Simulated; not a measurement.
**Nudged elastic band run: BClFH₅N₂**

input.yaml

```yaml
crystal:
  periodic: [false, false, false]
  atoms:
    - { symbol: B, position_ang: [-0.101694, 0.29777, 0.165524] }
    - { symbol: "N", position_ang: [-0.018211, -0.012055, 1.567404] }
    - { symbol: H, position_ang: [-0.868515, -0.03585, 2.120199] }
    - { symbol: H, position_ang: [0.761121, 0.37385, 2.08807] }
    - { symbol: Cl, position_ang: [1.392332, 0.840206, -0.634777] }
    - { symbol: "N", position_ang: [-1.274104, 0.167666, -0.580389] }
    - { symbol: H, position_ang: [-2.131884, -0.214141, -0.206807] }
    - { symbol: H, position_ang: [-1.270834, 0.27533, -1.584641] }
    - { symbol: F, position_ang: [0.427109, -2.553392, 0.844509] }
    - { symbol: H, position_ang: [0.33148, -1.695482, 1.229608] }
basis:
  gaussian: { orbitals: def2-SVP }
hamiltonian:
  xc: pbe0
  dispersion: d4
neb:
  order_check: false
  images: 7
  f_tol: 0.05
  max_iterations: 60
  final_atoms:
    - { symbol: B, position_ang: [-0.11342747, -0.56128939, 0.05971009] }
    - { symbol: "N", position_ang: [0.13084744, -0.2217332, 1.67661986] }
    - { symbol: H, position_ang: [-0.69492797, -0.50918066, 2.20596511] }
    - { symbol: H, position_ang: [0.25571911, 0.78441407, 1.7938594] }
    - { symbol: Cl, position_ang: [1.4659127, 0.10852728, -0.69750138] }
    - { symbol: "N", position_ang: [-1.33899468, 0.13086086, -0.36038525] }
    - { symbol: H, position_ang: [-2.04417746, -0.51008813, -0.71103382] }
    - { symbol: H, position_ang: [-1.19900575, 0.86106854, -1.04914607] }
    - { symbol: F, position_ang: [-0.17331765, -1.93803599, 0.0531505] }
    - { symbol: H, position_ang: [0.95817173, -0.70064139, 2.03746157] }
  initial_path:
    images:
      - { positions_ang: [[-0.101694, 0.29777, 0.165524], [-0.018211, -0.012055, 1.567404], [-0.868515, -0.03585, 2.120199], [0.761121, 0.37385, 2.08807], [1.392332, 0.840206, -0.634777], [-1.274104, 0.167666, -0.580389], [-2.131884, -0.214141, -0.206807], [-1.270834, 0.27533, -1.584641], [0.427109, -2.553392, 0.844509], [0.33148, -1.695482, 1.229608]] }
      - { positions_ang: [[-0.07718806, 0.22736315, 0.12577719], [-0.01356109, -0.01775909, 1.65201486], [-0.86955826, -0.10918946, 2.19764924], [0.78977319, 0.33813867, 2.17638009], [1.44551324, 0.64452766, -0.70761476], [-1.29246652, 0.13157482, -0.62671183], [-2.10090043, -0.36115862, -0.32705672], [-1.35468591, 0.41992481, -1.53139363], [0.40864834, -2.28819139, 0.75244075], [0.31122548, -1.54132853, 1.29721481]] }
      - { positions_ang: [[-0.05268212, 0.15695631, 0.08603038], [-0.00891117, -0.02346318, 1.73662572], [-0.87060151, -0.18252892, 2.27509947], [0.81842538, 0.30242734, 2.26469019], [1.49869448, 0.44884931, -0.78045252], [-1.31082905, 0.09548363, -0.67303466], [-2.06991686, -0.50817625, -0.44730643], [-1.43853782, 0.56451961, -1.47814627], [0.39018768, -2.02299079, 0.6603725], [0.29097097, -1.38717507, 1.36482162]] }
      - { positions_ang: [[-0.02817617, 0.08654946, 0.04628356], [-0.00426126, -0.02916727, 1.82123658], [-0.87164477, -0.25586838, 2.35254971], [0.84707757, 0.26671601, 2.35300028], [1.55187573, 0.25317097, -0.85329028], [-1.32919157, 0.05939245, -0.71935749], [-2.03893328, -0.65519387, -0.56755615], [-1.52238972, 0.70911442, -1.4248989], [0.37172703, -1.75779018, 0.56830425], [0.27071645, -1.2330216, 1.43242843]] }
      - { positions_ang: [[-0.00367023, 0.01614261, 0.00653675], [0.00038866, -0.03487136, 1.90584744], [-0.87268802, -0.32920784, 2.42999994], [0.87572977, 0.23100469, 2.44131038], [1.60505697, 0.05749262, -0.92612804], [-1.34755409, 0.02330127, -0.76568032], [-2.00794971, -0.8022115, -0.68780586], [-1.60624163, 0.85370922, -1.37165154], [0.35326637, -1.49258958, 0.476236], [0.25046194, -1.07886814, 1.50003525]] }
      - { positions_ang: [[-0.03110954, -0.12821539, 0.01983009], [0.03300335, -0.08158682, 1.84854055], [-0.82824801, -0.37420104, 2.37399123], [0.7207271, 0.36935703, 2.27944764], [1.5702709, 0.07025129, -0.86897138], [-1.34541424, 0.05019117, -0.66435655], [-2.01700665, -0.72918066, -0.69361285], [-1.50443266, 0.85554905, -1.29102517], [0.22162036, -1.60395118, 0.37046463], [0.42738939, -0.98431145, 1.63439183]] }
      - { positions_ang: [[-0.05854885, -0.27257339, 0.03312342], [0.06561805, -0.12830228, 1.79123365], [-0.783808, -0.41919425, 2.31798253], [0.56572444, 0.50770938, 2.11758489], [1.53548484, 0.08300995, -0.81181471], [-1.34327439, 0.07708107, -0.56303279], [-2.02606359, -0.65614982, -0.69941984], [-1.40262369, 0.85738888, -1.2103988], [0.08997436, -1.71531278, 0.26469325], [0.60431684, -0.88975476, 1.76874841]] }
      - { positions_ang: [[-0.08598816, -0.41693139, 0.04641675], [0.09823274, -0.17501774, 1.73392676], [-0.73936799, -0.46418746, 2.26197382], [0.41072177, 0.64606173, 1.95572215], [1.50069877, 0.09576862, -0.75465805], [-1.34113453, 0.10397096, -0.46170902], [-2.03512052, -0.58311897, -0.70522683], [-1.30081472, 0.85922871, -1.12977244], [-0.04167165, -1.82667439, 0.15892187], [0.78124429, -0.79519808, 1.90310499]] }
      - { positions_ang: [[-0.11342747, -0.56128939, 0.05971009], [0.13084744, -0.2217332, 1.67661986], [-0.69492797, -0.50918066, 2.20596511], [0.25571911, 0.78441407, 1.7938594], [1.4659127, 0.10852728, -0.69750138], [-1.33899468, 0.13086086, -0.36038525], [-2.04417746, -0.51008813, -0.71103382], [-1.19900575, 0.86106854, -1.04914607], [-0.17331765, -1.93803599, 0.0531505], [0.95817173, -0.70064139, 2.03746157]] }
```

Run as:

```bash
$ dft run input.yaml --threads 2 --pin off --max-ram 3072MiB --backend cpu --events-out ev --progress --plain --runs-dir out
```

Output, in part (warnings, iteration lines, the closing report on the highest movable image, with atoms numbered from 0):

```
NEB end point (image 0): max|allowed force component| = 2.071e-2 eV/Å (the criterion of neb.relax_end_points is 1.000e-2)
NEB end point (image 8): max|allowed force component| = 2.821e-2 eV/Å (the criterion of neb.relax_end_points is 1.000e-2)
NEB iter   1: max|band force component| = 8.262e0 eV/Å  barrier→ = 3.4951 eV  barrier← = 4.1757 eV  Δτ_max = 0.2000 Å  (235 SCF iters)
NEB iter   2: max|band force component| = 2.187e0 eV/Å  barrier→ = 2.0079 eV  barrier← = 2.6885 eV  Δτ_max = 0.2000 Å  (199 SCF iters)
NEB iter   3: max|band force component| = 2.249e0 eV/Å  barrier→ = 1.1155 eV  barrier← = 1.7961 eV  Δτ_max = 0.0998 Å  (205 SCF iters)
NEB iter   4: max|band force component| = 1.747e0 eV/Å  barrier→ = 0.9418 eV  barrier← = 1.6224 eV  Δτ_max = 0.0992 Å  (199 SCF iters)
NEB iter   5: max|band force component| = 1.533e0 eV/Å  barrier→ = 0.8036 eV  barrier← = 1.4842 eV  Δτ_max = 0.1976 Å  (206 SCF iters)
NEB iter   6: max|band force component| = 1.700e0 eV/Å  barrier→ = 0.7414 eV  barrier← = 1.4220 eV  Δτ_max = 0.0998 Å  (198 SCF iters)
NEB iter   7: max|band force component| = 7.192e-1 eV/Å  barrier→ = 0.6188 eV  barrier← = 1.2994 eV  Δτ_max = 0.1961 Å  (193 SCF iters)
NEB iter   8: max|band force component| = 1.121e0 eV/Å  barrier→ = 0.5229 eV  barrier← = 1.2035 eV  Δτ_max = 0.0610 Å  (198 SCF iters)
NEB iter   9: max|band force component| = 5.634e-1 eV/Å  barrier→ = 0.5467 eV  barrier← = 1.2273 eV  CI = image 2  Δτ_max = 0.1007 Å  (203 SCF iters)
NEB iter  10: max|band force component| = 7.842e-1 eV/Å  barrier→ = 0.6756 eV  barrier← = 1.3562 eV  CI = image 2  Δτ_max = 0.0499 Å  (192 SCF iters)
NEB iter  11: max|band force component| = 4.022e-1 eV/Å  barrier→ = 0.7135 eV  barrier← = 1.3941 eV  CI = image 2  Δτ_max = 0.0989 Å  (197 SCF iters)
NEB iter  12: max|band force component| = 5.474e-1 eV/Å  barrier→ = 0.7177 eV  barrier← = 1.3983 eV  CI = image 2  Δτ_max = 0.0499 Å  (190 SCF iters)
NEB iter  13: max|band force component| = 1.132e-1 eV/Å  barrier→ = 0.7001 eV  barrier← = 1.3807 eV  CI = image 2  Δτ_max = 0.0493 Å  (186 SCF iters)
NEB iter  14: max|band force component| = 7.398e-2 eV/Å  barrier→ = 0.6962 eV  barrier← = 1.3768 eV  CI = image 2  Δτ_max = 0.0462 Å  (197 SCF iters)
NEB iter  15: max|band force component| = 5.373e-2 eV/Å  barrier→ = 0.6949 eV  barrier← = 1.3755 eV  CI = image 2  Δτ_max = 0.0353 Å  (185 SCF iters)
NEB iter  16: max|band force component| = 1.420e-1 eV/Å  barrier→ = 0.6950 eV  barrier← = 1.3756 eV  CI = image 2  Δτ_max = 0.0176 Å  (195 SCF iters)
NEB iter  17: max|band force component| = 7.232e-2 eV/Å  barrier→ = 0.6942 eV  barrier← = 1.3748 eV  CI = image 2  Δτ_max = 0.0176 Å  (181 SCF iters)
NEB iter  18: max|band force component| = 1.345e-2 eV/Å  barrier→ = 0.6941 eV  barrier← = 1.3747 eV  CI = image 2  Δτ_max = 0.0000 Å  (349 SCF iters)
Total energy: -18960.87708313 eV, -696.7993806611 hartree
Atom 0 at    -0.025172    -0.084925     0.156890 Å, force    -0.008146    -0.004015     0.006778 eV/Å
Atom 1 at    -0.015500    -0.179130     1.689549 Å, force     0.004787     0.004231    -0.003176 eV/Å
Atom 2 at    -0.895006     0.039877     2.150251 Å, force     0.000313     0.000913     0.001672 eV/Å
Atom 3 at     0.749360     0.326609     2.128607 Å, force    -0.002772     0.002840     0.003195 eV/Å
Atom 4 at     1.459756     0.629111    -0.558241 Å, force     0.006640     0.002610    -0.004455 eV/Å
Atom 5 at    -1.263787     0.122059    -0.501248 Å, force     0.012148    -0.002851     0.001944 eV/Å
Atom 6 at    -2.096902    -0.341359    -0.160452 Å, force    -0.003145     0.001278    -0.006299 eV/Å
Atom 7 at    -1.253969     0.178684    -1.511688 Å, force    -0.008766     0.000017     0.000448 eV/Å
Atom 8 at     0.356153    -1.877043     0.292674 Å, force    -0.000647     0.007993     0.002989 eV/Å
Atom 9 at     0.231866    -1.369983     1.322359 Å, force    -0.000411    -0.013015    -0.003095 eV/Å
Dipole moment:    -0.545194     0.176851     0.570442 e Å
```

The run converged. A vibrational analysis at the climbing image gives one clearly imaginary mode, 922i cm⁻¹: a first-order saddle point. The orbitals stay closed-shell, which can raise the energy where a bond breaks towards radicals; this wasn't checked here.

Final band (atoms are numbered from 1 in the order of the input):

| image | path coordinate (Å) | energy (kcal/mol) | F9–H10 (Å) | B1–F9 (Å) | N2–H10 (Å) |
| --- | --- | --- | --- | --- | --- |
| 0 | 0.00 | 0.0 | 0.95 | 2.98 | 1.75 |
| 1 | 0.59 | 2.7 | 0.96 | 2.50 | 1.65 |
| 2 | 1.19 | 16.0 | 1.15 | 1.84 | 1.27 |
| 3 | 1.72 | -4.3 | 1.70 | 1.47 | 1.04 |
| 4 | 2.25 | -13.1 | 2.23 | 1.39 | 1.02 |
| 5 | 2.79 | -14.6 | 2.36 | 1.38 | 1.02 |
| 6 | 3.32 | -15.0 | 2.39 | 1.38 | 1.02 |
| 7 | 3.85 | -15.4 | 2.47 | 1.38 | 1.02 |
| 8 | 4.38 | -15.7 | 2.60 | 1.38 | 1.02 |

The run took 2.7 min on 2 threads of Intel(R) Xeon(R) 6975P-C (Granite Rapids) (shared host), peak memory 0.23 GiB.
